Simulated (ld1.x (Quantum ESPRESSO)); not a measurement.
## copper: PAW pseudisation with LDA (PZ), scalar-relativistic reference atom.

- Element: copper (Cu)
- Generator: ld1.x (Quantum ESPRESSO) 7.5
- Type: PAW
- Functional: LDA (PZ)
- Relativity: scalar-relativistic
- Frozen core: [Ne]
- Valence charge: 19
- Reference configuration: 3s2 3p6 3d9 4s2 4p0
- Partial waves: 3s (bound): rcut 0.95, rcutus 1.05 bohr; 4s (bound): rcut 0.95, rcutus 1.05 bohr; 3p (bound): rcut 1.40, rcutus 1.55 bohr; 4p (bound, empty): rcut 1.40, rcutus 1.55 bohr; 3d (bound): rcut 0.75, rcutus 0.90 bohr; 3d channel at 1.25 Ry: rcut 0.75, rcutus 0.90 bohr; 4f channel at -0.1 Ry: rcut 1.65, rcutus 1.80 bohr; 4f channel at 0.35 Ry: rcut 1.65, rcutus 1.80 bohr
- Local potential: all-electron potential smoothed inside 1.15 bohr (lloc = -2)
- Core correction: Bessel-smoothed model core inside 0.80 bohr
- Augmentation charge: PSQ, inside the norm-conserving radii

All-electron outer shells of the reference configuration (LDA (PZ), scalar-relativistic, ld1.x):

```
shell  level (eV)  outermost node (bohr)  outermost maximum (bohr)
   2s    -1066.19                   0.07                      0.20
   2p     -922.16                      –                      0.16
   3s     -119.41                   0.29                      0.61
   3p      -77.17                   0.26                      0.62
   3d       -9.79                      –                      0.60
   4s       -6.05                   0.88                      2.13
   4p       -1.29                   0.96                      3.07
```

Task: Does the generator finish with these settings?

Result: No. ld1.x (Quantum ESPRESSO) 7.5 stopped with "compute_chi: n is too large": near the origin the numerical χ = (ε − T − V_loc)φ did not join its small-r series within 0.05 bohr.

The run behind this lasted 0.66 s of wall time on one thread (processor not recorded).
